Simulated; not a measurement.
Spin states of TiO, started linear. Each multiplicity (1, 5) was relaxed separately, from its own r2SCANh/def2-TZVP geometry; that of the singlet:

```xyz
2

Ti     0.0240     0.0109    -0.8000
O     -0.0240    -0.0109     0.8000
```

Charge 0. Energies are electronic, without zero-point terms. Runs at multiplicity 3 are not shown (unconverged, doubtful or too high), so this orders the listed states alone. The multiplicity alone is fixed; the spatial state is the one that the search reached.

Results with frozen-core CCSD(T)/def2-TZVP (restricted for the singlet, unrestricted otherwise):

```tsv
state	ΔE (kcal/mol)	<S²> of the reference	point group	bonding	Hessian
singlet	0.0	0.00	C∞v	same bonds	minimum
quintet	64.6	6.01	C∞v	same bonds	not tested (no Hessian)
```

- singlet: Distances (Å): Ti1–O2 1.605.
- quintet: Bond lengths (Å): Ti1–O2 1.923.

Frozen core orbitals: 6, fewer than the noble-gas cores hold.
singlet: The log notes that the restricted HF determinant, a minimum among restricted ones, is lowered by spin polarisation, as is common in HF with low-lying triplets, stretched bonds or diradicals.
singlet: A triplet lies lower and the symmetry allows degenerate orbitals, so this restricted singlet may rest on one determinant of a state that needs two.
